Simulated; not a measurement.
Values are calculated unless marked as measured or tabulated.
Rg, configuration [Rn] 5f13.5 6d10 7s1 7p0.5 (fractional occupations, a model configuration). Code: a radial shooting solver on a logarithmic mesh with Libxc functionals. Model: scalar-relativistic Kohn-Sham, PBE, spin-polarised, spherical densities, point nucleus; open shells are filled with parallel spins first (spin-orbit coupling, left out, can overturn this in heavy ions).

Normalised radial functions P(r) = r R(r), r in bohr:

r	5f down	6d up	6d down
0.0008759	0.0000	0.0000	0.0000
0.001226	0.0000	0.0000	0.0000
0.001702	0.0000	0.0001	0.0001
0.002381	0.0000	0.0002	0.0002
0.003332	0.0000	0.0006	0.0006
0.004625	0.0000	0.0013	0.0013
0.006472	0.0001	0.0031	0.0031
0.008985	0.0004	0.0069	0.0070
0.01257	0.0012	0.0153	0.0155
0.01745	0.0038	0.0319	0.0323
0.02442	0.0117	0.0634	0.0642
0.03418	0.0336	0.1138	0.1151
0.04744	0.0866	0.1733	0.1753
0.06639	0.2036	0.2069	0.2093
0.09216	0.4019	0.1455	0.1472
0.129	0.6470	-0.0513	-0.0519
0.1805	0.7427	-0.2577	-0.2608
0.2505	0.4248	-0.2024	-0.2047
0.3506	-0.3563	0.1718	0.1739
0.4866	-1.1098	0.4125	0.4173
0.681	-1.2903	0.0990	0.1000
0.9529	-0.8911	-0.5083	-0.5144
1.323	-0.4054	-0.8303	-0.8387
1.851	-0.1155	-0.7372	-0.7375
2.57	-0.0205	-0.4596	-0.4518
3.596	-0.0018	-0.2061	-0.2002
4.992	-0.0001	-0.0669	-0.0647
6.985	0.0000	-0.0135	-0.0127
9.775	0.0000	-0.0015	-0.0013
13.57	0.0000	-0.0001	-0.0001

5f down: eigenvalue -67.974 eV, 1 radial node at r = 0.305 bohr, <r> = 0.726 bohr, 90 % of the charge inside 1.10 bohr. 6d up: eigenvalue -8.688 eV, 3 radial nodes at r = 0.120, 0.306, 0.721 bohr, <r> = 1.80 bohr, 90 % of the charge inside 2.76 bohr. 6d down: eigenvalue -8.186 eV, 3 radial nodes at r = 0.120, 0.306, 0.721 bohr, <r> = 1.78 bohr, 90 % of the charge inside 2.73 bohr.

Time and hardware: the calculation behind this took 0.67 s on one thread of Intel Xeon Platinum 8259CL. The host was shared with other jobs.
